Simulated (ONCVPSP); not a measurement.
## Plane-wave convergence, ONCV potential for actinium

- Element: Ac
- Generator: ONCVPSP 4.0.1
- Type: optimised norm-conserving Vanderbilt (ONCV)
- Functional: revPBE
- Relativity: scalar-relativistic
- Frozen core: [Xe] 4f14 5d10
- Valence charge: 11
- Reference configuration: 6s2 6p6 6d1 7s2
- Partial waves: 6s+7s: rc 2.20 bohr, ncon 4, nbas 8, qcut 4.3 1/bohr, 2 projectors; 6p: rc 2.45 bohr, ncon 4, nbas 7, qcut 5.7 1/bohr, 3 projectors, debl 1.3 Ha; 6d: rc 3.05 bohr, ncon 4, nbas 7, qcut 3.6 1/bohr, 2 projectors, debl 3.1 Ha; f scattering state at 0.47 Ha: rc 2.85 bohr, ncon 4, nbas 9, qcut 3.6 1/bohr, 2 projectors, debl 1.6 Ha
- Local potential: polynomial inside 1.60 bohr (lpopt 5, dvloc0 1 Ha)
- Core correction: polynomial model core, fcfact 0.2

In the f channel the program set the typed energies aside and used 0.002, 1.602 Ha.

Task: For each optimised wave give the share of its norm inside rc, the residual kinetic energy above qcut (Ha) and the cutoffs (Ha) for errors of 10, 1, 0.1 and 0.01 mHa per electron.

Result:

| wave | norm inside rc | residual KE | 10 mHa | 1 mHa | 0.1 mHa | 0.01 mHa |
| --- | --- | --- | --- | --- | --- | --- |
| 6s | 0.879 | 4.4e-04 | 6.4 | 8.7 | 25.6 | 38.0 |
| 7s | 0.052 | 2.0e-04 | 5.1 | 7.8 | 10.2 | 26.5 |
| 6p | 0.789 | 5.7e-07 | 7.4 | 10.5 | 12.7 | 14.3 |
| p projector 2 | 0.074 | 1.5e-06 | 6.2 | 10.3 | 12.8 | 14.8 |
| p projector 3 | 0.179 | 2.8e-05 | 9.5 | 12.9 | 15.3 | 18.2 |
| 6d | 0.439 | 3.7e-06 | 2.7 | 3.7 | 4.8 | 5.7 |
| d projector 2 | 0.218 | 2.8e-03 | 5.6 | 7.7 | 22.6 | 26.4 |
| f projector 1 | 0.779 | 7.0e-02 | 25.9 | 42.6 | 101.7 | not reached |
| f projector 2 | 0.353 | 5.4e-01 | 40.4 | 52.6 | 63.6 | 89.1 |

The occupied waves need 10 Ha and 26 Ha for 1 and 0.1 mHa. The cutoffs count occupied waves only; projector 2 of the f channel, the hardest unoccupied one, needs 53 Ha at the loose tolerance. Note: no bound ghost flagged; GHOST(+) flagged for s at 15.1 eV, d at 136.6 eV, p at 170.0 eV. 1 of 4 tests not solved or not reliable.

The ONCVPSP run behind this took 5.6 s of wall time on one thread (processor not recorded).
